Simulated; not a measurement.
All-electron atom: Ni XXVI in [He] 2s1.

Method: non-relativistic Kohn-Sham, PBE, spin-polarised, spherical densities, point nucleus; open shells are filled with parallel spins first; computed with a radial shooting solver on a logarithmic mesh with Libxc functionals.

Energy parts (eV):
part                      energy
total                 -23224.926
kinetic                23223.314
electron-nucleus      -47213.810
Hartree                 1299.340
exchange-correlation    -533.770

Orbitals (lengths in bohr, moments of r in powers of bohr; <r^-3> diverges for s and p1/2; r(90%) holds 90 % of the orbital's charge):
| orbital | occ. | eigenvalue (eV) | <r> | <r^-3> | r(90%) | <r^2> |
|---|---|---|---|---|---|---|
| 1s up | 1 | -9874.867 | 0.05443 | - | 0.0968 | 0.003961 |
| 1s down | 1 | -9867.228 | 0.05442 | - | 0.0968 | 0.003959 |
| 2s up | 1 | -2330.521 | 0.2241 | - | 0.341 | 0.05862 |

The highest occupied level is 2s up at -2330.5 eV. The electron density at the nucleus is 1.443e+04 e/bohr^3. The spin density at the nucleus is 791.2 e/bohr^3 (1s 2.1, 2s 789.1), a Fermi contact field of 4.15e+04 T.

Cost: the run behind this took 0.05 s of wall time on one thread (processor not recorded).
